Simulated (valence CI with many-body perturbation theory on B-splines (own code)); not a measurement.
## E1 line list for Bh¹⁰⁰⁺

Level of theory: relativistic CI+MBPT: five valence electrons over a frozen Dirac-Fock core [He], radial functions for each j: 11 s, 11 p, 10 d, 8 f, 5 g, 2 h, with the one-electron correlation potential Σ1, the two-electron term Σ2, the three-electron term Σ3, Breit, model QED; selected CI, second order for the rest, scaled by the run's own slope (own B-spline code, finite nucleus).

No measured spectrum was set against this ion. As an estimate, large intervals hold to a few tenths of a per cent, small ones and those within an open d or f shell to about a per cent. Among the levels kept, up to 5600 cm⁻¹ of a level comes from second order outside the variational space, and about a tenth of that is noise between levels of different J, which matters for small intervals.

Lines 51 to 100 of 600 in falling wavelength, among levels below 273070 × 10³ cm⁻¹, chosen from the strongest by gf and those to the six lowest levels. Wavelengths and rates use the calculated energies. Electric multipoles are in the length gauge with retardation, E1 and E2 with the static RPA response of the core. Weak lines are less certain than strong ones. Lines between different terms over intervals too small for the method are left out, as are lines whose strength nearly cancels.

Levels are named by their leading jj configuration (3d3/2^4 stands for four electrons in 3d with j = 3/2), which in mixed levels can hold well under half, so a name can repeat and another be missing. Letters in brackets count levels of one name in rising energy.

```
λ vac (nm)                               Upper                               Lower   A (s⁻¹)  S (a.u.)
     2.298  (2s 2p1/2^2 2p3/2 3d5/2) J=3/2 [a]  (2s^2 2p1/2 2p3/2 3d5/2) J=3/2 [b]  3.55e+10  8.52e-04
     2.291  (2s 2p1/2^2 2p3/2 3d5/2) J=7/2 [a]  (2s^2 2p1/2 2p3/2 3d5/2) J=7/2 [b]  2.62e+10  1.25e-03
     2.275         (2s 2p1/2^2 2p3/2 3s) J=5/2         (2s^2 2p1/2 2p3/2 3s) J=5/2  3.00e+10  1.05e-03
     2.269      (2s 2p1/2^2 2p3/2 3d5/2) J=9/2  (2s^2 2p1/2 2p3/2 3d5/2) J=7/2 [a]  8.71e+10  5.02e-03
     2.262      (2s 2p1/2^2 2p3/2 3p3/2) J=7/2      (2s^2 2p1/2 2p3/2 3p3/2) J=7/2  2.19e+10  1.00e-03
     2.262  (2s 2p1/2^2 2p3/2 3p3/2) J=5/2 [a]  (2s^2 2p1/2 2p3/2 3p3/2) J=5/2 [b]  1.67e+10  5.71e-04
     2.247          (2s^2 2p1/2^2 5d3/2) J=3/2          (2s^2 2p1/2^2 5p1/2) J=1/2  5.90e+12  1.32e-01
     2.238      (2s 2p1/2^2 2p3/2 3d3/2) J=7/2      (2s^2 2p1/2 2p3/2 3d3/2) J=7/2  2.96e+10  1.31e-03
     2.236  (2s 2p1/2^2 2p3/2 3d3/2) J=5/2 [a]  (2s^2 2p1/2 2p3/2 3d3/2) J=3/2 [a]  2.26e+10  7.48e-04
     2.231      (2s 2p1/2^2 2p3/2 3p3/2) J=7/2  (2s^2 2p1/2 2p3/2 3p3/2) J=5/2 [a]  1.52e+10  6.68e-04
     2.226         (2s 2p1/2^2 2p3/2 3s) J=5/2     (2s^2 2p1/2 2p3/2 3s) J=3/2 [a]  2.71e+10  8.87e-04
     2.222            (2s 2p1/2 2p3/2^3) J=5/2                (2s^2 2p3/2^3) J=3/2  4.32e+10  1.40e-03
     2.220  (2s 2p1/2^2 2p3/2 3d3/2) J=5/2 [a]  (2s^2 2p1/2 2p3/2 3d3/2) J=5/2 [a]  3.18e+10  1.03e-03
     2.217  (2s 2p1/2^2 2p3/2 3d5/2) J=7/2 [a]  (2s 2p1/2^2 2p3/2 3p3/2) J=5/2 [b]  1.82e+10  7.85e-04
     2.208  (2s 2p1/2^2 2p3/2 3d5/2) J=5/2 [a]  (2s^2 2p1/2 2p3/2 3d5/2) J=5/2 [a]  3.11e+10  9.92e-04
     2.199          (2s^2 2p1/2^2 5p3/2) J=3/2             (2s^2 2p1/2^2 5s) J=1/2  6.61e+12  1.39e-01
     2.195  (2s 2p1/2^2 2p3/2 3d5/2) J=5/2 [a]  (2s^2 2p1/2 2p3/2 3d5/2) J=3/2 [a]  4.65e+10  1.46e-03
     2.188      (2s 2p1/2^2 2p3/2 3p1/2) J=5/2      (2s^2 2p1/2 2p3/2 3p1/2) J=5/2  3.27e+10  1.02e-03
     2.172  (2s 2p1/2^2 2p3/2 3p3/2) J=3/2 [a]  (2s^2 2p1/2 2p3/2 3p3/2) J=3/2 [a]  3.24e+10  6.56e-04
     2.165      (2s 2p1/2^2 2p3/2 3p1/2) J=5/2  (2s^2 2p1/2 2p3/2 3p1/2) J=3/2 [a]  1.80e+10  5.42e-04
     2.158      (2s 2p1/2^2 2p3/2 3d5/2) J=1/2      (2s^2 2p1/2 2p3/2 3d5/2) J=1/2  5.53e+10  5.49e-04
     2.142  (2s 2p1/2^2 2p3/2 3p1/2) J=3/2 [a]  (2s^2 2p1/2 2p3/2 3p1/2) J=3/2 [a]  3.98e+10  7.72e-04
     2.131  (2s 2p1/2^2 2p3/2 3p1/2) J=3/2 [a]      (2s^2 2p1/2 2p3/2 3p1/2) J=1/2  4.17e+10  7.96e-04
     2.130  (2s 2p1/2^2 2p3/2 3d5/2) J=3/2 [a]  (2s^2 2p1/2 2p3/2 3d5/2) J=5/2 [a]  4.62e+10  8.82e-04
     2.083     (2s 2p1/2^2 2p3/2 3s) J=3/2 [a]         (2s^2 2p1/2 2p3/2 3s) J=1/2  2.93e+10  5.23e-04
     2.048          (2s 2p1/2^2 2p3/2^2) J=5/2          (2s^2 2p1/2 2p3/2^2) J=5/2  4.48e+10  1.14e-03
     2.037          (2s^2 2p1/2^2 5d3/2) J=3/2      (2s 2p1/2^2 2p3/2 3d5/2) J=1/2  3.12e+10  5.22e-04
     2.000          (2s 2p1/2^2 2p3/2^2) J=5/2          (2s^2 2p1/2 2p3/2^2) J=3/2  5.67e+10  1.34e-03
     1.930      (2s^2 2p1/2 2p3/2 3d5/2) J=1/2  (2s^2 2p1/2 2p3/2 3p3/2) J=1/2 [b]  1.45e+11  1.03e-03
     1.914  (2s^2 2p1/2 2p3/2 3d5/2) J=3/2 [b]  (2s^2 2p1/2 2p3/2 3p3/2) J=1/2 [b]  3.35e+11  4.63e-03
     1.905  (2s^2 2p1/2 2p3/2 3d5/2) J=5/2 [a]  (2s^2 2p1/2 2p3/2 3p3/2) J=5/2 [b]  2.52e+11  5.16e-03
     1.900  (2s^2 2p1/2 2p3/2 3d5/2) J=3/2 [a]  (2s^2 2p1/2 2p3/2 3p3/2) J=3/2 [b]  3.27e+11  4.42e-03
     1.891  (2s^2 2p1/2 2p3/2 3d5/2) J=5/2 [a]  (2s^2 2p1/2 2p3/2 3p3/2) J=3/2 [b]  6.77e+10  1.35e-03
     1.885  (2s 2p1/2^2 2p3/2 3d5/2) J=3/2 [b]  (2s 2p1/2^2 2p3/2 3p3/2) J=1/2 [b]  6.30e+11  8.33e-03
     1.881  (2s 2p1/2^2 2p3/2 3p3/2) J=3/2 [b]  (2s^2 2p1/2 2p3/2 3p3/2) J=1/2 [b]  1.82e+11  2.39e-03
     1.871  (2s 2p1/2^2 2p3/2 3p3/2) J=5/2 [b]  (2s^2 2p1/2 2p3/2 3p3/2) J=3/2 [b]  2.57e+11  4.99e-03
     1.866  (2s 2p1/2^2 2p3/2 3d5/2) J=5/2 [a]  (2s 2p1/2^2 2p3/2 3p3/2) J=5/2 [a]  4.54e+11  8.74e-03
     1.862  (2s 2p1/2^2 2p3/2 3d5/2) J=5/2 [b]  (2s 2p1/2^2 2p3/2 3p3/2) J=3/2 [b]  6.75e+11  1.29e-02
     1.859  (2s 2p1/2^2 2p3/2 3d5/2) J=7/2 [b]  (2s^2 2p1/2 2p3/2 3d5/2) J=5/2 [b]  5.93e+11  1.50e-02
     1.854  (2s 2p1/2^2 2p3/2 3d5/2) J=7/2 [a]  (2s 2p1/2^2 2p3/2 3p3/2) J=5/2 [a]  8.78e+11  2.21e-02
     1.843  (2s 2p1/2^2 2p3/2 3d5/2) J=3/2 [b]  (2s 2p1/2^2 2p3/2 3p3/2) J=3/2 [b]  3.12e+11  3.85e-03
     1.843  (2s 2p1/2^2 2p3/2 3d5/2) J=3/2 [a]  (2s 2p1/2^2 2p3/2 3p3/2) J=1/2 [a]  4.18e+11  5.17e-03
     1.840  (2s 2p1/2^2 2p3/2 3p3/2) J=1/2 [b]  (2s^2 2p1/2 2p3/2 3p3/2) J=1/2 [b]  6.01e+11  3.69e-03
     1.835  (2s^2 2p1/2 2p3/2 3d5/2) J=7/2 [b]  (2s^2 2p1/2 2p3/2 3p3/2) J=5/2 [b]  9.63e+11  2.35e-02
     1.833  (2s 2p1/2^2 2p3/2 3d3/2) J=3/2 [b]  (2s^2 2p1/2 2p3/2 3d3/2) J=3/2 [b]  4.10e+10  4.99e-04
     1.831  (2s 2p1/2^2 2p3/2 3d5/2) J=5/2 [b]  (2s^2 2p1/2 2p3/2 3d5/2) J=3/2 [b]  3.26e+11  5.92e-03
     1.831      (2s 2p1/2^2 2p3/2 3d5/2) J=9/2      (2s 2p1/2^2 2p3/2 3p3/2) J=7/2  1.13e+12  3.42e-02
     1.830               (2p1/2 2p3/2^4) J=1/2                  (2s 2p3/2^4) J=1/2  1.42e+11  8.59e-04
     1.827          (2s^2 2p1/2^2 3d5/2) J=5/2          (2s^2 2p1/2^2 3p3/2) J=3/2  1.23e+12  2.22e-02
     1.827  (2s^2 2p1/2 2p3/2 3d5/2) J=7/2 [a]      (2s^2 2p1/2 2p3/2 3p3/2) J=7/2  3.86e+10  9.29e-04
```

Cost: the run behind this took 92 s on one thread of Intel Xeon Platinum 8559C (Emerald Rapids). The host was shared with other jobs.
